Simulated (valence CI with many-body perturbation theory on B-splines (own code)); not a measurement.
# A CI+MBPT run for Sg24+

Computed by relativistic CI+MBPT: four valence electrons over a frozen Dirac-Fock core [Xe] 4f14 5d10, radial functions for each j: 8 s, 8 p, 9 d, 9 f, 6 g, 3 h, 2 i, with the one-electron correlation potential Σ1 (screened to all orders), the two-electron term Σ2, the three-electron term Σ3, Breit, model QED; selected single and double excitations, second order for the rest, scaled by the run's own slope (own B-spline code, finite nucleus).

Command, and the settings that its task file holds:

```sh
python run_cv.py task.json out
```

```
atom Sg  Z=106  mass_number=269  rms_radius_fm=5.9666
core [Xe] 4f14 5d10
valence 5f2 6s2
avg = 1
basis = L
breit = 1
cap = 40000
capref = 1200
cscale = 1
de = 0.0
dress = 0
eps = 2e-08
extrap = 1
h = 0.27
hh = 1
l2 = 3
lcore = 6
maxit = 60
n2 = 5
natural = 1
nlev = 60
nno = [5, 5, 6, 7, 5, 3, 2]
nroot = 26
nsp = [3, 3, 3, 2, 1, 0, 0]
pt2 = 1
qed = 1
rpa = 1
s1 = 1
s2 = 1
s3 = 1
screen = 1
tol = 2e-05
whole = 1
```

It took 9.2 min on 1 thread of Intel(R) Xeon(R) Processor @ 2.30GHz, with other jobs on the host.

Log. The first blocks belong to the next ion, which gives the ionisation energy. Fields: 2J, parity (1 odd), roots, reference size, generating configurations, candidates as configurations/state functions, variational space P, stored matrix elements, Davidson steps; e2 is the range of second-order energies in hartree. The first line gives the box (bohr), its intervals, the orbitals and the steps of their self-consistent field. Window is the range of levels sought, series limit the energy at which the first omitted orbital would enter, core excitation an estimate of the first excitation out of the core, left out the lowest levels not solved, and shifts from estimates the range by which levels moved from their first estimate, all in cm⁻¹.

```
rmax 7.5 intervals 60 orbitals 82 references ['5f2 6s2', '5f3 6s', '5f4', '5f 6s2 6p', '5f2 6s 6p'] scf 5 t 1.9
2J=5 par=1 roots 2 ref 45 generators 5 cand 5988/15921 P 1466/3930 nnz 3.6e+06 it 5
2J=5 par=1 roots 2 ref 45 generators 14 cand 10129/28274 P 2423/6675 nnz 8.8e+06 it 5
   second order: generators 24 cand 17524/49893 e2 -0.00004 -0.00003
2J=7 par=0 roots 2 ref 31 generators 3 cand 4634/14857 P 1391/3997 nnz 3.6e+06 it 4
2J=7 par=0 roots 2 ref 31 generators 12 cand 12870/41700 P 2497/7835 nnz 1.3e+07 it 5
   second order: generators 22 cand 17878/59134 e2 -0.00004 -0.00002
2J=9 par=0 roots 2 ref 26 generators 3 cand 4436/14220 P 1413/3996 nnz 3.8e+06 it 4
2J=9 par=0 roots 2 ref 26 generators 12 cand 10871/34459 P 2589/7909 nnz 1.3e+07 it 5
   second order: generators 21 cand 15936/53890 e2 -0.00004 -0.00002
reference levels 830, estimated 128, window 156799 1/cm; series limit 2527937, core excitation 1382182
2J=8 par=0 roots 6 ref 96 generators 12 cand 13325/113832 P 1295/7999 nnz 9.6e+06 it 6
2J=8 par=0 roots 6 ref 96 generators 31 cand 44714/569952 P 4225/32682 nnz 1.3e+08 it 8
   second order: generators 50 cand 66640/934043 e2 -0.00051 -0.00012
2J=4 par=0 roots 5 ref 91 generators 14 cand 16372/127700 P 1589/7994 nnz 8.9e+06 it 5
2J=4 par=0 roots 5 ref 91 generators 38 cand 52274/506332 P 5397/34139 nnz 1.3e+08 it 7
   second order: generators 53 cand 68130/713227 e2 -0.00020 -0.00010
2J=8 par=1 roots 9 ref 50 generators 4 cand 7930/87662 P 849/7995 nnz 1.1e+07 it 6
2J=8 par=1 roots 9 ref 50 generators 17 cand 34175/446223 P 2939/30435 nnz 1.3e+08 it 9
   second order: generators 33 cand 47471/670055 e2 -0.00063 -0.00033
2J=10 par=0 roots 3 ref 72 generators 6 cand 12795/107490 P 936/8000 nnz 1.2e+07 it 5
2J=10 par=0 roots 3 ref 72 generators 16 cand 41071/489083 P 2956/28329 nnz 1.3e+08 it 11
   second order: generators 23 cand 48304/607650 e2 -0.00034 -0.00016
2J=10 par=1 roots 9 ref 39 generators 5 cand 12070/109274 P 907/7996 nnz 1.1e+07 it 9
2J=10 par=1 roots 9 ref 39 generators 16 cand 32747/438156 P 3118/30749 nnz 1.3e+08 it 12
   second order: generators 31 cand 45835/654426 e2 -0.00061 -0.00034
2J=0 par=0 roots 3 ref 29 generators 8 cand 12781/27845 P 3350/6142 nnz 4.1e+06 it 8
2J=0 par=0 roots 3 ref 29 generators 23 cand 34750/82540 P 5516/10561 nnz 9.1e+06 it 6
   second order: generators 38 cand 56860/149218 e2 -0.00007 -0.00005
2J=6 par=0 roots 2 ref 86 generators 6 cand 13453/107607 P 1051/7997 nnz 1.2e+07 it 5
...
2J=0 par=1 roots 2 ref 11 generators 12 cand 26136/68464 P 4620/10633 nnz 1.5e+07 it 5
   second order: generators 27 cand 48863/132430 e2 -0.00006 -0.00005
2J=18 par=1 roots 1 ref 1 generators 1 cand 3933/26472 P 1544/7985 nnz 1.1e+07 it 4
2J=18 par=1 roots 1 ref 1 generators 4 cand 14602/124501 P 2465/15025 nnz 4e+07 it 5
   second order: generators 11 cand 31376/293311 e2 -0.00011 -0.00011
2J=14 par=0 roots 1 ref 33 generators 3 cand 4569/44887 P 838/7999 nnz 1.7e+07 it 4
2J=14 par=0 roots 1 ref 33 generators 7 cand 14452/187442 P 1779/18939 nnz 9.2e+07 it 4
   second order: generators 9 cand 18074/274324 e2 -0.00013 -0.00013
left out: unestimated 222028, estimated 174733, shifts from estimates -128 to 53
operators 8.1
```

The Davidson iterations converged.

No measured levels were compared; by estimate terms of the open shell hold to a few per cent of their energy, and close levels can change places; configurations with another count of f electrons can be misplaced by thousands of cm⁻¹. Core correlation moves these levels by up to 20000 cm⁻¹, and in measured spectra 5 to 20 % of such shifts remained as error; rates that hang on mixing are uncertain with them. The start configuration was taken from a lighter ion of the sequence.

```
Valence energy                            : -92.49951 hartree
Ionisation energy                         : 585.03 eV
Reference configurations for the orbitals : 5f2 6s2, 5f3 6s, 5f4, 5f 6s2 6p, 5f2 6s 6p
Radial orbitals                           : 82
Box radius                                : 7.538 bohr
Largest variational space                 : 34139
Lowest levels                             : (5f5/2^2 6s^2) J=4 0.0, (5f5/2^2 6s^2) J=2 12986, (5f5/2^3 6s) J=4 37796, (5f5/2 5f7/2 6s^2) J=5 42194, (5f5/2^3 6s) J=5 48494, (5f5/2^2 6s^2) J=0 49111, (5f5/2 5f7/2 6s^2) J=4 49796, (5f5/2 5f7/2 6s^2) J=3 49921, (5f5/2^3 6s) J=1 62948, (5f5/2 5f7/2 6s^2) J=6 65894, (5f5/2^3 6s) J=2 [a] 67486, (5f5/2 5f7/2 6s^2) J=2 68902, (5f5/2^3 6s) J=2 [b] 76337, (5f5/2 5f7/2 6s^2) J=1 78149 cm⁻¹
```

Levels are named by their leading jj configuration (3d3/2^4 stands for four electrons in 3d with j = 3/2), which in mixed levels can hold well under half, so a name can repeat and another be missing. Letters in brackets count levels of one name in rising energy.
